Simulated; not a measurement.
Total energies of `C[N](C)[Hf]([F])([SeH])[N](C)C`.

```xyz
22

C    -0.4160    2.9460   -0.4017
N    -0.6087    1.5431   -0.1013
C    -1.9945    1.2002    0.0903
Hf    1.0556    0.4101   -0.0702
F     2.2481    0.8691   -1.5054
Se    2.0105    0.9329    2.3077
N     0.5392   -1.5368   -0.1673
C    -0.2569   -2.1287    0.8833
C     0.9010   -2.4795   -1.1983
H    -0.9440    3.2415   -1.3186
H     0.6463    3.1771   -0.5495
H    -0.7735    3.5849    0.4166
H    -2.5914    1.4238   -0.8051
H    -2.1051    0.1353    0.3055
H    -2.4334    1.7616    0.9266
H     3.1409    0.0118    2.1019
H    -1.2153   -2.5080    0.5010
H    -0.4731   -1.3988    1.6709
H     0.2689   -2.9666    1.3613
H     0.0121   -2.9000   -1.6889
H     1.4796   -3.3196   -0.7895
H     1.5097   -1.9994   -1.9693
```

Total charge 0; spin multiplicity 1. Correlated methods include outer-core shells of Hf, Se, which these sets cover unevenly. Scalar relativity is left out up to krypton. Hf takes the def2 core potential. All single points use the PBE0-D4/def2-TZVP geometry. It is one conformer, not always the lowest. Basis def2-TZVPP.

RPA on PBE orbitals: Hartree–Fock energy of these orbitals -2814.92017 Eh, correlation -3.13987 Eh (frozen core).

```csv
functional,energy without D4 (Eh),D4 term (kJ/mol)
PBE,-2818.72717,-56.0
revPBE,-2819.24811,-152.9
r2SCAN,-2819.33531,-16.0
B97M-V,-2819.04342,–
PBE0,-2818.80327,-48.9
r2SCAN0,-2819.23954,-18.7
CAM-B3LYP,-2819.43735,-50.6
ωB97X-V,-2819.16702,–
ωB97M-V,-2819.14514,–
PBE-QIDH,-2818.36481,–
```

**Question.** Give the same for LDA (SPW92), BLYP, B3LYP, r2SCANh, HSE06 (plane-wave form), BHLYP, LC-ωPBE, B2PLYP. (Best estimate.)

**Answer.** The program gave:
```tsv
functional	energy without D4 (Eh)	D4 term (kJ/mol)
LDA (SPW92)	-2812.94820	–
BLYP	-2819.39378	-116.2
B3LYP	-2819.58631	-88.4
r2SCANh	-2819.29585	-17.1
HSE06 (plane-wave form)	-2818.78539	-46.2
BHLYP	-2819.19559	-72.5
LC-ωPBE	-2818.99225	–
B2PLYP	-2818.74998	–
```

B3LYP takes the VWN-RPA correlation (the form of Gaussian; ORCA's B3LYP/G). HSE06 is the plane-wave form, built on full-range PBE exchange. The double hybrids freeze the cores in their second-order part.

LC-ωPBE has ω = 0.4 bohr⁻¹.

Wall-clock times of runs on this molecule (22 atoms): PBE0-D4/def2-TZVPP single point, 7.5 s; LC-wPBE/def2-TZVPP single point, 10 s; B97M-V/def2-TZVPP single point, 12 s; wB97M-V/def2-TZVPP single point, 14 s; wB97X-V/def2-TZVPP single point, 15 s; PBE0-D4/def2-TZVP relaxation, 2.2 min. They ran on one NVIDIA H100 GPU, with 4 threads (processor not recorded). Some GPUs were shared, so the times are rough. The program was a development build.
